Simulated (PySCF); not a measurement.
Input for PySCF:
```python
from pyscf import gto, scf, dft
import numpy

mol = gto.Mole()
mol.atom = '''
    C     0.119698    0.720717   -0.007638
    N    -0.084842   -0.657662    0.006840
    H    -0.519385   -1.000904    0.852403
    H    -0.528370   -1.017213   -0.827202
    H     0.466667    1.157685    0.909412
    H     0.456791    1.139761   -0.936660
'''
mol.basis = 'aug-cc-pvtz'
mol.charge = 0
mol.spin = 1
mol.verbose = 4
mol.build()
print('smallest overlap eigenvalue', numpy.linalg.eigvalsh(mol.intor('int1e_ovlp'))[0])

mf = dft.UKS(mol)
mf.xc = 'lda,vwn'
mf = mf.density_fit(auxbasis='def2-universal-jkfit')
mf.kernel()
```

**Question.** What does this run give for the nuclear repulsion energy, number of basis functions, Mulliken (on the basis functions themselves) charges in atom order, dipole moment, <S^2>?

**Answer.** 
```
Property                                                                                                             Value
------------------------------------------------------------------  ------------------------------------------------------
nuclear repulsion energy                                                                                        37.2573 Eh
number of basis functions                                                                                              184
Mulliken (on the basis functions themselves) charges in atom order  C1 -0.63, N2 -0.17, H3 0.10, H4 0.10, H5 0.30, H6 0.30
dipole moment                                                                                                       1.27 D
<S^2>                                                                                                                0.752
```

These values belong to the state on which the SCF converged, which isn't shown to be the lowest. Mulliken charges are unreliable in a basis with diffuse functions such as this one: that carbon comes out more negative than nitrogen here shouldn't be read as chemistry.
